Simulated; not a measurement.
Input (PBE0/def2-TZVP):

Input:
```yaml
crystal:
  periodic: [false, false, false]
  atoms:
    - {symbol: Al, position_ang: [0.26089531, 0.21329292, 0.23677331]}
    - {symbol: O, position_ang: [1.18655868, -0.44770898, -0.94995563]}
    - {symbol: F, position_ang: [-1.43156761, 0.08987376, 0.50239912]}
basis:
  gaussian:
    orbitals: def2-TZVP
hamiltonian:
  xc: {name: PBE0}
total_charge: -1
magnetization: {spin_polarized: true, initial_magnetization: 1}
```

End of the output:

```
integrals: 0.02 GiB planned
586 factors; their error is unknown
mean field: 0.30 GiB planned
mean field evaluation 1: about -11354.2594 eV, gradient 2.9e1 eV
mean field evaluation 2: about -11300.1547 eV, gradient 1.1e2 eV
mean field evaluation 4: about -11357.7432 eV, gradient 7.4e0 eV
mean field evaluation 8: about -11357.9449 eV, gradient 8.2e-2 eV
mean field evaluation 16: about -11357.9449 eV, gradient 8.6e-5 eV
mean field -11357.94493553 eV, -417.3967776891 hartree, gradient 3.2e-5 eV, S^2 0.754735; 0 other end points of the search recorded, 0 dependent functions left out
reference -11357.94496076 eV, -417.3967786162 hartree; 16, 15 occupied and 83, 84 virtual orbitals, 586 factors
Total energy: -11357.94496076 eV, -417.3967786162 hartree
```
